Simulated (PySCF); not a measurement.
Structure problem from calculated spectra and properties.

Formula: C7H6BFO2.

- Couplings: largest of the computed one-bond spin–spin couplings (means over like bonds): 19F–13C -312.9, 13C–1H +170.4, 13C–1H +167.7, 13C–1H +167.4, 13C–1H +151.8 (×2), 17O–1H -85.6, 13C–11B +79.9, 17O–11B -18.6 Hz [B3LYP/pcJ-1, spin–dipole term left out for some pairs]
- UV, first state: lowest singlet excitation: 5.22 eV (238 nm, f = 0.020) [TDDFT CAM-B3LYP/def2-SVPD]
- Rotational structure: rotational constants A, B, C: 1.650, 1.149, 0.680 GHz [PBE0-D3(BJ)/def2-SVP]
- Dipole: 3.35 D [CAM-B3LYP/def2-SVPD]
- Triplet: lowest triplet excitation (Tamm–Dancoff): 3.99 eV [TDA CAM-B3LYP/def2-SVPD]
- UV, strongest line: among the 10 lowest singlet transitions: S3 at 6.70 eV (185 nm, f = 0.600) [TDDFT CAM-B3LYP/def2-SVPD]
- 13C NMR: chemical shifts (computed TMS as zero) by class: 172.2 (1 C), 164.3 (1 C), 139.2 (1 C), 121.6 (1 C), 120.9 (1 C), 118.1 (1 C), 73.3 (1 C) ppm [GIAO PBE0/pcSseg-1]
- NMR, other nuclei: isotropic shieldings of nuclei other than C and H, by class: 70 (1 B), 190 (1 O), 219 (1 O), 287 (1 F) ppm [GIAO PBE0/pcSseg-1]

The electronic properties come from PySCF, for the isolated species, density fitting. Levels stand in brackets. Geometry: PBE0-D3(BJ)/def2-SVP, one conformer, isolated molecule. NMR classes are plain means over equivalent atoms (diastereotopic ones count apart unless rotation or inversion swaps them), as if these changed places fast.

Problem. What is the compound? Reason from the data.

Solution. Numbering: `[OH:1][B:2]1[O:3][CH2:4][c:5]2[cH:6][cH:7][cH:8][c:9]([F:10])[c:11]21`. 7 carbons fall into 7 classes; from least to most shielded: aromatic C–F carbon [C9] (172.2 ppm), substituted aromatic carbon [C5] (164.3 ppm), aromatic CH carbon [C7] (139.2 ppm), aromatic CH carbon [C6] (121.6 ppm), substituted aromatic carbon [C11] (120.9 ppm), aromatic CH carbon [C8] (118.1 ppm), ring sp3 carbon bound to oxygen [C4] (73.3 ppm). The other shieldings belong to: 70 ppm, three-coordinate boron [B2]; 190 ppm, boron-bound oxygen [O3]; 219 ppm, boron-bound oxygen [O1]; 287 ppm, aryl fluorine [F10]. The couplings run between: -312.9 Hz, aryl fluorine [F10] and aromatic C–F carbon [C9]; +170.4 Hz, aromatic CH carbon [C8] and its hydrogen; +167.7 Hz, aromatic CH carbon [C6] and its hydrogen; +167.4 Hz, aromatic CH carbon [C7] and its hydrogen; +151.8 Hz, sp3 carbon bound to oxygen [C4] and its hydrogen (with 1 like pair); -85.6 Hz, boron-bound oxygen [O1] and its hydrogen; +79.9 Hz, substituted aromatic carbon [C11] and three-coordinate boron [B2]; -18.6 Hz, boron-bound oxygen [O1] and three-coordinate boron [B2]. The optimised geometry has point group Cs and is an asymmetric top. Structure: `c1c2COB(O)c2c(F)cc1`. Computed isomers that give other values at the same levels: `Cc1cccc2c1OB(F)O2` (rotational constant A: 2.090 GHz; this holds for the one conformer computed). The assignments are read from this structure; whether some other isomer fits the data as well wasn't checked.

The values belong to the conformer `[OH:1][B:2]1[O:3][CH2:4][c:5]2[cH:6][cH:7][cH:8][c:9]([F:10])[c:11]21`: H–O1–B2–O3 180°.

Wall time of the runs with 17 atoms in the input: PBE0/pcSseg-1 NMR shielding, 32 s on 2 threads; TDDFT CAM-B3LYP/def2-SVPD, 68 s on 2 threads; B3LYP/pcJ-1 indirect spin-spin coupling, 70 s on 2 threads; PBE0-D3(BJ)/def2-SVP geometry optimisation (2 runs), 1.9 to 2.7 min each on 1 to 2 threads. They ran on Intel Xeon Platinum 8488C (where recorded). The times give a sense of scale, and aren't a controlled comparison. Some hosts were shared, so the times are rough.
